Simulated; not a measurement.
```yaml
crystal:
  periodic: [false, false, false]
  atoms:
    - {symbol: C, position_ang: [-1.754673, 2.022555, 1.061962]}
    - {symbol: N, position_ang: [-0.359295, 1.048550, 0.437780]}
    - {symbol: Si, position_ang: [-0.229819, -1.102450, 0.726632]}
    - {symbol: B, position_ang: [1.520358, -1.960902, -0.869609]}
    - {symbol: N, position_ang: [1.959900, -0.906659, -2.172610]}
    - {symbol: H, position_ang: [-2.921267, 1.372558, 0.775748]}
    - {symbol: H, position_ang: [-1.809737, 3.243421, 0.447960]}
    - {symbol: H, position_ang: [-1.724666, 2.233252, 2.419000]}
    - {symbol: H, position_ang: [0.734900, 1.668388, 0.554074]}
    - {symbol: H, position_ang: [-1.930199, -1.765820, 0.329038]}
    - {symbol: H, position_ang: [0.094118, -1.609249, 2.503975]}
    - {symbol: H, position_ang: [2.188862, -3.299734, -0.784587]}
    - {symbol: H, position_ang: [2.800918, -1.199482, -3.062616]}
    - {symbol: H, position_ang: [1.414347, 0.219195, -2.330872]}
basis:
  gaussian: {orbitals: def2-mTZVPP}
magnetization: {spin_polarized: true, initial_magnetization: 0}
hamiltonian: {xc: {name: LC-wPBE}}
output: {forces: true}
```

```sh
$ dft run in.yaml --threads 4 --pin off --events-out ev --progress --plain --max-ram 10444MiB
```

It prints (some lines left out):

```
Functional definition: LC-wPBE
1432 factors; their error is unknown
563 factors; integrals over basis functions are off by at most 3.6e-5 eV
mean field evaluation 1: about -12694.4779 eV, gradient 4.1e1 eV
mean field evaluation 2: about -12688.7799 eV, gradient 5.4e1 eV
mean field evaluation 4: about -12701.9459 eV, gradient 1.6e0 eV
mean field evaluation 8: about -12701.9706 eV, gradient 8.9e-2 eV
mean field evaluation 16: about -12701.9263 eV, gradient 1.7e-4 eV
mean field -12701.92634978 eV, -466.7871836796 hartree, gradient 4.3e-5 eV, S^2 0.000000; 0 other end points of the search recorded, 0 dependent functions left out
reference -12701.92634979 eV, -466.7871836799 hartree; 24, 24 occupied and 134, 134 virtual orbitals, 1432 factors
Total energy: -12701.92634979 eV, -466.7871836799 hartree
Atom 0 at    -1.754673     2.022555     1.061962 Å, force    -0.488948     0.071906     0.480638 eV/Å
Atom 1 at    -0.359295     1.048550     0.437780 Å, force     0.876207     1.250940     1.426677 eV/Å
Atom 2 at    -0.229819    -1.102450     0.726632 Å, force    -0.742152     1.225368     0.353480 eV/Å
Atom 3 at     1.520358    -1.960902    -0.869609 Å, force     1.345708     1.758574    -3.004556 eV/Å
Atom 4 at     1.959900    -0.906659    -2.172610 Å, force    -0.363683    -0.216167     0.336630 eV/Å
Atom 5 at    -2.921267     1.372558     0.775748 Å, force     4.346298     2.116882     0.905976 eV/Å
Atom 6 at    -1.809737     3.243421     0.447960 Å, force     0.477552    -4.444049     2.037720 eV/Å
Atom 7 at    -1.724666     2.233252     2.419000 Å, force     0.046045    -0.816393    -4.788341 eV/Å
Atom 8 at     0.734900     1.668388     0.554074 Å, force    -4.908921    -2.724326     0.059183 eV/Å
Atom 9 at    -1.930199    -1.765820     0.329038 Å, force     3.127081     1.289503     0.675643 eV/Å
Atom 10 at     0.094118    -1.609249     2.503975 Å, force    -0.513641     0.909962    -3.207901 eV/Å
Atom 11 at     2.188862    -3.299734    -0.784587 Å, force    -1.750051     3.539328    -0.230866 eV/Å
Atom 12 at     2.800918    -1.199482    -3.062616 Å, force    -3.940673     1.312609     4.172122 eV/Å
Atom 13 at     1.414347     0.219195    -2.330872 Å, force     2.489175    -5.274138     0.783593 eV/Å
Dipole moment:     0.180571     0.126581    -0.180747 e Å
```

It took 3.1 s on 4 threads of an Intel Xeon Platinum 8488C on a shared host, with 0.35 GiB of host memory at the peak.
